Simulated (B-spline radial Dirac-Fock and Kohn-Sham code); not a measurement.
# What relativity does to the binding energies of Hs³⁺

System: the Hs³⁺ ion in the configuration [Rn] 5f14 6d4 7s1 (predicted ground configuration).

Both columns are ΔSCF binding energies of the configuration average from a radial B-spline solver: non-relativistic Hartree-Fock with a point nucleus, and Dirac-Fock with a finite nucleus and the Coulomb interaction alone, averaged over the two j levels with weights 2j+1.

```
shell  Hartree-Fock (eV)  Dirac-Fock (eV)  shift (eV)  shift (%)
   1s           140899.4         174389.5   +33490.10     +23.77
   2s            25440.1          35007.8    +9567.69     +37.61
   2p            24715.9          28072.9    +3357.02     +13.58
   3s             6856.0           9380.6    +2524.65     +36.82
   3p             6490.4           7470.9     +980.53     +15.11
   3d             5814.1           5783.4      -30.66      -0.53
   4s             1949.7           2684.8     +735.12     +37.70
   4p             1770.1           2049.0     +278.86     +15.75
   4d             1435.3           1423.8      -11.51      -0.80
   4f              964.3            888.3      -76.06      -7.89
   5s              502.0            705.8     +203.80     +40.60
   5p              423.5            493.2      +69.67     +16.45
   5d              281.7            272.3       -9.45      -3.36
   5f              101.6            82.33      -19.29     -18.98
   6p              80.33            91.06      +10.73     +13.35
   6d              41.95            38.47       -3.48      -8.30
   7s              28.94            36.16       +7.22     +24.93
```

Relativity binds 1s, 2s, 2p, 3s, 3p, 4s, 4p, 5s, 5p, 6p, 7s more strongly, among those listed most of all 5s in relative terms, and 3d, 4d, 4f, 5d, 5f, 6d more weakly, because the contracted s and p shells screen the nucleus better.

Values without a named source are computed, but for edge energies of neutral atoms, which are taken from tables.
